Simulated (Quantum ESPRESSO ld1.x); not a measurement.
The numbers below are computed, except where a source is named.
The americium ion Am18+, 77 electrons, occupied as [Xe] 4f14 5d9.

Code: ld1.x of Quantum ESPRESSO 7.5. Model: scalar-relativistic Kohn-Sham, LDA (Slater exchange, VWN5 correlation), spin-polarised, spherical densities, point nucleus; open shells are filled with parallel spins first.

Energy parts (hartree):
total: -30276.810
kinetic: 36191.178
electron-nucleus: -76157.339
Hartree: 10160.966
exchange-correlation: -471.615

Orbitals (lengths in bohr, moments of r in powers of bohr; <r^-3> diverges for s and p1/2; r(max) is where P^2 peaks):
| orbital | occ. | eigenvalue (hartree) | r(max) | <r^-3> | <r^2> | <r> |
|---|---|---|---|---|---|---|
| 1s up | 1 | -4628.02 | 0.0076 | - | 0.0002383 | 0.01299 |
| 1s down | 1 | -4628.02 | 0.0076 | - | 0.0002383 | 0.01299 |
| 2s up | 1 | -886.952 | 0.046 | - | 0.003547 | 0.05455 |
| 2s down | 1 | -886.942 | 0.046 | - | 0.003547 | 0.05455 |
| 2p up | 3 | -730.174 | 0.040 | 54520 | 0.003233 | 0.05133 |
| 2p down | 3 | -730.166 | 0.040 | 54530 | 0.003233 | 0.05133 |
| 3s up | 1 | -236.175 | 0.130 | - | 0.02273 | 0.1408 |
| 3s down | 1 | -236.170 | 0.130 | - | 0.02273 | 0.1408 |
| 3p up | 3 | -193.029 | 0.134 | 13400 | 0.02471 | 0.1459 |
| 3p down | 3 | -193.023 | 0.134 | 13400 | 0.02471 | 0.1459 |
| 3d up | 5 | -157.600 | 0.110 | 1444 | 0.02063 | 0.1329 |
| 3d down | 5 | -157.593 | 0.110 | 1444 | 0.02063 | 0.1329 |
| 4s up | 1 | -70.9654 | 0.289 | - | 0.1039 | 0.3036 |
| 4s down | 1 | -70.9561 | 0.289 | - | 0.1039 | 0.3036 |
| 4p up | 3 | -56.8698 | 0.310 | 3602 | 0.1224 | 0.3284 |
| 4p down | 3 | -56.8605 | 0.310 | 3602 | 0.1224 | 0.3284 |
| 4d up | 5 | -43.3998 | 0.313 | 356.9 | 0.1326 | 0.3396 |
| 4d down | 5 | -43.3891 | 0.313 | 356.9 | 0.1325 | 0.3396 |
| 4f up | 7 | -29.3753 | 0.269 | 81.31 | 0.1280 | 0.3316 |
| 4f down | 7 | -29.3641 | 0.269 | 81.34 | 0.1279 | 0.3315 |
| 5s up | 1 | -25.7174 | 0.593 | - | 0.4213 | 0.6146 |
| 5s down | 1 | -25.6806 | 0.593 | - | 0.4210 | 0.6144 |
| 5p up | 3 | -21.1118 | 0.653 | 955.1 | 0.5231 | 0.6840 |
| 5p down | 3 | -21.0712 | 0.653 | 956.1 | 0.5229 | 0.6839 |
| 5d up | 5 | -16.3698 | 0.725 | 85.17 | 0.6588 | 0.7654 |
| 5d down | 4 | -16.3284 | 0.725 | 85.18 | 0.6591 | 0.7656 |
| 6s up | 0 | -12.5980 | 1.13 | - | 1.416 | 1.131 |
| 6s down | 0 | -12.5723 | 1.13 | - | 1.419 | 1.132 |
| 6p up | 0 | -10.8572 | 1.25 | 331.4 | 1.741 | 1.252 |
| 6p down | 0 | -10.8365 | 1.25 | 330.2 | 1.745 | 1.254 |

The highest occupied level is 5d down at -444.32 eV. Spin moment in Bohr magnetons: 1.

Cost: the run behind this took 1 s (wall time) on one thread (processor not recorded).
